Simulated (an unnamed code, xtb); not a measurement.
# Relative energy of two structures of C2H12AlNSi2

We compare I, a singlet given by its coordinates, with II, `C[CH2][AlH][N]([SiH3])[SiH3]`, a singlet. Both are isolated molecules in the gas phase, relaxed with PBE-D3(BJ)/def2-SVP; the shapes shown needn't be the lowest conformers.

I (Å):

```
atom    x (Å)    y (Å)    z (Å)
   C  -0.2363  -0.7636   0.2775
   C  -0.6035   2.4213  -2.0918
  Al   1.0547   1.5755  -1.2618
   N  -0.3203   0.7104   0.1038
  Si  -0.1739   1.5934   1.6758
  Si  -1.6713   1.3715  -1.0062
   H  -1.0837  -1.1624   0.8760
   H   0.7107  -1.0370   0.7877
   H  -0.2374  -1.2644  -0.7106
   H  -0.3387   3.0547   1.3917
   H   1.1630   1.2803   2.2775
   H  -1.2681   1.1185   2.5962
   H  -2.6957   2.0191  -0.1073
   H  -2.2674   0.1438  -1.6377
   H  -0.7012   3.5078  -1.8947
   H  -0.7498   2.2321  -3.1734
   H   1.9773   2.5100  -0.3248
   H   1.6977   0.3139  -2.0275
```

Close contacts (Å): C1–N4 1.49, C2–Al3 2.04, C2–Si6 1.85, Al3–N4 2.12, N4–Si5 1.81, N4–Si6 1.87, C1–H7 1.11, C1–H8 1.11, C1–H9 1.11, C2–H15 1.11, C2–H16 1.11, Al3–H17 1.61, Al3–H18 1.61, Si5–H10 1.50, Si5–H11 1.50, Si5–H12 1.51, Si6–H13 1.51, Si6–H14 1.50.

II (Å):

| atom | x (Å) | y (Å) | z (Å) |
| --- | --- | --- | --- |
| C | -2.5083 | 0.6707 | -0.2924 |
| C | -2.1133 | -0.4039 | 0.7391 |
| Al | -0.6696 | 0.1000 | 1.9874 |
| N | 0.9747 | 0.5494 | 1.3302 |
| Si | 1.3595 | 0.3945 | -0.3886 |
| Si | 2.2506 | 1.1848 | 2.3787 |
| H | -3.3226 | 0.3256 | -0.9649 |
| H | -1.6570 | 0.9572 | -0.9451 |
| H | -2.8672 | 1.6030 | 0.1922 |
| H | -1.8080 | -1.3361 | 0.2108 |
| H | -2.9976 | -0.6922 | 1.3500 |
| H | -0.8281 | 0.1722 | 3.5769 |
| H | 2.8037 | -0.0057 | -0.5515 |
| H | 1.1530 | 1.6851 | -1.1404 |
| H | 0.4906 | -0.6623 | -1.0149 |
| H | 1.7039 | 1.3549 | 3.7684 |
| H | 3.4382 | 0.2574 | 2.4235 |
| H | 2.7403 | 2.5217 | 1.8794 |

Question: Which of the two would you expect CCSD(T)/def2-SVP + ΔMP2/def2-TZVPP electronic energies to favour?

Answer: Structure II; the calculation gives E(II) − E(I) = −14.3 kcal/mol.

Level by level:

```json
{"level": "PBE-D3(BJ)/def2-SVP", "geometry": "PBE-D3(BJ)/def2-SVP", "E(II) − E(I) (kcal/mol)": "−9.8", "departure from the last row (kcal/mol)": "+4.5", "job, with rough time for the two": "optimisation, 1.9 min"}
{"level": "HF/def2-SVP", "geometry": "PBE-D3(BJ)/def2-SVP", "E(II) − E(I) (kcal/mol)": "−18.6", "departure from the last row (kcal/mol)": "−4.3", "job, with rough time for the two": "part of the CCSD(T) run"}
{"level": "MP2/def2-SVP", "geometry": "PBE-D3(BJ)/def2-SVP", "E(II) − E(I) (kcal/mol)": "−13.8", "departure from the last row (kcal/mol)": "+0.5", "job, with rough time for the two": "part of the CCSD(T) run"}
{"level": "CCSD(T)/def2-SVP", "geometry": "PBE-D3(BJ)/def2-SVP", "E(II) − E(I) (kcal/mol)": "−13.5", "departure from the last row (kcal/mol)": "+0.8", "job, with rough time for the two": "single point"}
{"level": "CCSD(T)/def2-SVP + ΔMP2/def2-TZVPP", "geometry": "PBE-D3(BJ)/def2-SVP", "E(II) − E(I) (kcal/mol)": "−14.3", "departure from the last row (kcal/mol)": "", "job, with rough time for the two": "single point, 71 s"}
```

The levels shown agree on the order. The largest departure from CCSD(T)/def2-SVP + ΔMP2/def2-TZVPP is that of PBE-D3(BJ)/def2-SVP, 4.5 kcal/mol. Levels run at GFN2-xTB geometries aren't shown. The last row adds to CCSD(T) the change of the MP2 difference between the two basis sets, here −0.8 kcal/mol.

With thermal terms from frequencies at re-optimised GFN2-xTB minima (ideal gas, soft modes damped towards free rotors, one conformer each, 298.15 K, 1 atm): the zero-point term adds 0.0 kcal/mol; ΔH is −13.6 and ΔG −16.3 kcal/mol.

The correlated steps freeze 18 core orbitals. Run with the unnamed code, xtb 6.7.1; the last row on 4 threads of Arm Neoverse V1 on a shared host.

Wall times with 18 atoms in the input: unnamed code (10 runs), 0.22 to 74 s each. They ran on 4 threads of Arm Neoverse V1. The times give a sense of scale. The machines were shared, so the times are rough. The unnamed code was a development build.
